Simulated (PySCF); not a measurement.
In(Cl)2(OH)(OH2) (Cl2H3InO2), SMILES O.[OH][In]([Cl])[Cl] (of its parts, which are bonded in the computed structure), neutral, multiplicity 1.

The structure is a stationary point at PBE-D3(BJ)/def2-SVP. The def2 effective core potentials stand for the cores of In; spin–orbit coupling is left out. The values are those of a single conformer.

Level of theory: PBE-D3(BJ)/def2-SVP run with PySCF.

Frequencies are harmonic and unscaled.

Q: List the normal modes with their intensities. (The exact figures need the calculation; the answer reports its results.)

A: 
| mode | ν (cm⁻¹) | IR (km/mol) | moving atoms (share of kinetic energy) |
|---|---|---|---|
| 1 | 73 | 1.8 | O 56 %, Cl 24 %, H 12 %, In 8 % |
| 2 | 84 | 8.1 | Cl 75 %, In 16 %, O 8 % |
| 3 | 88 | 4.0 | Cl 36 %, In 31 %, O 28 % |
| 4 | 108 | 5.2 | O 56 %, Cl 21 %, In 15 %, H 8 % |
| 5 | 224 | 63.3 | O 76 %, H 12 %, In 10 % |
| 6 | 280 | 26.7 | H 56 %, O 38 % |
| 7 | 291 | 49.6 | O 50 %, H 43 % |
| 8 | 336 | 19.2 | Cl 87 %, In 9 % |
| 9 | 376 | 51.2 | Cl 68 %, In 30 % |
| 10 | 447 | 71.7 | H 86 %, O 14 % |
| 11 | 549 | 41.0 | O 75 %, H 14 %, In 11 % |
| 12 | 578 | 147.0 | H 83 %, O 15 % |
| 13 | 775 | 70.7 | H 91 %, O 9 % |
| 14 | 968 | 257.2 | H 94 % |
| 15 | 1564 | 51.2 | H 94 % |
| 16 | 3126 | 281.5 | H 94 % |
| 17 | 3700 | 90.3 | H 94 % |
| 18 | 3717 | 52.1 | H 94 % |
